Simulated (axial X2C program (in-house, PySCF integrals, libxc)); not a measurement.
## Spin–orbit effects down a group: molecules with At (ions), PBE0

Calculated with an axial X2C code built on PySCF integrals, spin-free (one-electron X2C) or two-component (2c: spin–orbit coupling with atomic mean-field Coulomb and Gaunt terms, which also bring small scalar terms), in Dyall basis sets with cores contracted in-house; open shells are unrestricted.

Basis sets: At dyall-acv3z, C dyall-av3z, Ge dyall-acv3z, Si dyall-av3z.

```
molecule  spin-free state  Re (Å)  ωe (cm⁻¹)  De (eV)  2c state  Re 2c (Å)  ωe 2c (cm⁻¹)  De 2c (eV)
    AtC⁻   M_S = 1, Λ = 0   2.334      378.9     1.64     Ω = 1      2.359         363.4        1.66
   SiAt⁻   M_S = 1, Λ = 0   2.748      228.9     1.63     Ω = 1      2.775         219.9        1.65
   GeAt⁻   M_S = 1, Λ = 0   2.826      146.8     1.50     Ω = 1      2.850         141.3         n/a
```

Problem. Work out the shifts from the spin-free to the two-component result.

Solution. 

```
molecule  2c state  ΔRe (Å)  Δωe (cm⁻¹)  ΔDe (eV)
    AtC⁻     Ω = 1    0.025       -15.5      0.02
   SiAt⁻     Ω = 1    0.027        -9.0      0.02
   GeAt⁻     Ω = 1    0.024        -5.5       n/a
```

Shifts of one unit in the last digit are rounding.

Fragments in 2c: At- + C, At- + Si, At- + Ge. Each entry is the lowest single determinant of a limited PBE0 search at one distance. De goes to single-determinant-based atoms at the same level (for ions the charge split of lowest energy) and is withheld (n/a) where an atom does not fit its ground term or J level. Main or longest-lived isotopes. One determinant is a doubtful description, or other states lie close, for AtC⁻, SiAt⁻, GeAt⁻; these need not be ground states, and all values refer to the states named. Some open-shell Ω = 0 determinants are out of reach, so the Ω given for AtC⁻, SiAt⁻, GeAt⁻ need not be the lowest component. With several unpaired electrons the Ω given is that of one determinant, not necessarily of the lowest component. Some light 2c atoms are not at their ground J level, so De misses part of their lowering (0.04 eV or less). The functionals have no current term, which raises determinants with orbital currents.

Timing: 6 timed runs behind this (inputs of 2 atoms) took 7.8 to 19 s of wall time each (median 12 s), on one thread of Arm Neoverse V1 (where recorded). Some hosts were shared with other jobs.
